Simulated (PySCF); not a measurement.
# Computed properties of C₃H₆BNO₂, SMILES OB1CN=COC1

C3H6BNO2, SMILES C1OC=NCB1O. Coordinates come from a ωB97X-D3(BJ)/def2-SVP optimisation. The structure was generated by enumeration, and PubChem lists no compound with its InChIKey, so it may never have been made. One conformer was computed; it need not be the lowest. All values are computed for the isolated molecule unless a solvent is named; none is compared with measurement here.

**Structure.** The optimised structure has Cs symmetry. All 33 harmonic modes at ωB97X-D3(BJ)/def2-SVP (PySCF) are real, so it is a minimum. With heavy atoms numbered as in [OH:1][B:2]1[CH2:3][N:4]=[CH:5][O:6][CH2:7]1, the shortest bond between them is N4–C5 at 1.262 Å and the longest B2–C7 at 1.586 Å.

**Vibrations.** The strongest infrared lines (harmonic, unscaled, degenerate partners summed) lie at 1817 cm⁻¹ (260 km/mol, C 53 %, N 43 %), 1177 cm⁻¹ (182 km/mol, H 41 %, C 22 %, O 19 %, B 17 %), 1487 cm⁻¹ (145 km/mol, B 57 %, O 14 %, C 14 %, H 14 %). The softest mode is at 45 cm⁻¹ and the zero-point energy is 63.6 kcal/mol.

**Electronic structure.** M06-2X/def2-TZVP (PySCF) places the frontier levels at -8.27 and 0.85 eV, a gap of 9.12 eV, and gives a dipole moment of 3.33 D and a mean polarisability of 58.9 bohr³. PBE/def2-TZVP (PySCF) at the same geometry gives -5.38 and -1.09 eV, so its gap is 4.83 eV narrower. An orbital gap is neither the optical nor the fundamental gap.

**Excitations.** TDA-CAM-B3LYP/def2-SVPD (PySCF) has S1 at 5.61 eV (221 nm, f = 0.001, dark); the most intense of the 10 singlets computed lies at 7.67 eV (f = 0.24). T1 (TDA) is at 4.95 eV, 0.66 eV under S1. TDA-PBE/def2-SVPD (PySCF) puts S1 at 4.33 eV. No vertical singlet excitation falls in the visible range (under 3.1 eV).

**NMR.** GIAO shifts at KT2/pcSseg-1 (PySCF) (non-relativistic, atoms alike by connectivity averaged): ¹³C from 39.2 to 143.6 ppm against TMS; ¹H from 3.5 to 6.8 ppm against TMS; ¹¹B at 40.0 ppm against BF3.
